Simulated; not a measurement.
All-electron atom: the lawrencium ion Lr4+ in [Rn] 5f12.5 7s0.5 (fractional occupations, a model configuration). All-electron calculation, Dirac Kohn-Sham, revPBE, spin-unpolarised, spherical densities, finite nucleus; open shells fill j = l - 1/2 first; Fermi nuclear charge, rms radius 5.95 fm (estimated from 0.836 A^(1/3) + 0.57 fm). Program: a radial shooting solver on a logarithmic mesh with Libxc functionals.

Unscreened Slater integrals over Kohn-Sham orbitals (hartree). Large and small components are both included. Empty in this configuration: 6d3/2.

| integral | value |
|---|---|
| F0(7s1/2,7s1/2) | 0.34479 |
| F0(7s1/2,5f7/2) | 0.43317 |
| G3(7s1/2,5f7/2) | 0.026495 |
| F0(7s1/2,5f5/2) | 0.43432 |
| G3(7s1/2,5f5/2) | 0.025450 |
| F0(7s1/2,6p3/2) | 0.40834 |
| G1(7s1/2,6p3/2) | 0.060911 |
| F0(7s1/2,6d3/2) | 0.38378 |
| G2(7s1/2,6d3/2) | 0.12973 |
| F0(5f7/2,5f7/2) | 0.95011 |
| F2(5f7/2,5f7/2) | 0.47592 |
| F4(5f7/2,5f7/2) | 0.31279 |
| F6(5f7/2,5f7/2) | 0.23051 |
| F0(5f7/2,5f5/2) | 0.96239 |
| F2(5f7/2,5f5/2) | 0.48211 |
| F4(5f7/2,5f5/2) | 0.31699 |
| G2(5f7/2,5f5/2) | 0.48114 |
| G4(5f7/2,5f5/2) | 0.31647 |
| G6(5f7/2,5f5/2) | 0.23331 |
| F0(5f7/2,6p3/2) | 0.69907 |
| F2(5f7/2,6p3/2) | 0.29011 |
| G2(5f7/2,6p3/2) | 0.16281 |
| G4(5f7/2,6p3/2) | 0.12461 |
| F0(5f7/2,6d3/2) | 0.56246 |
| F2(5f7/2,6d3/2) | 0.18655 |
| G3(5f7/2,6d3/2) | 0.073370 |
| G5(5f7/2,6d3/2) | 0.056693 |
| F0(5f5/2,5f5/2) | 0.97518 |
| F2(5f5/2,5f5/2) | 0.48898 |
| F4(5f5/2,5f5/2) | 0.32176 |
| F0(5f5/2,6p3/2) | 0.70321 |
| F2(5f5/2,6p3/2) | 0.28612 |
| G2(5f5/2,6p3/2) | 0.15399 |
| G4(5f5/2,6p3/2) | 0.11889 |
| F0(5f5/2,6d3/2) | 0.56456 |
| F2(5f5/2,6d3/2) | 0.18232 |
| G1(5f5/2,6d3/2) | 0.084331 |
| G3(5f5/2,6d3/2) | 0.068697 |
| F0(6p3/2,6p3/2) | 0.60314 |
| F2(6p3/2,6p3/2) | 0.33207 |
| F0(6p3/2,6d3/2) | 0.51452 |
| F2(6p3/2,6d3/2) | 0.26404 |
| G1(6p3/2,6d3/2) | 0.31349 |
| G3(6p3/2,6d3/2) | 0.19723 |
| F0(6d3/2,6d3/2) | 0.46006 |
| F2(6d3/2,6d3/2) | 0.24930 |

Run time: the run behind this took 0.23 s on one thread (processor not recorded).
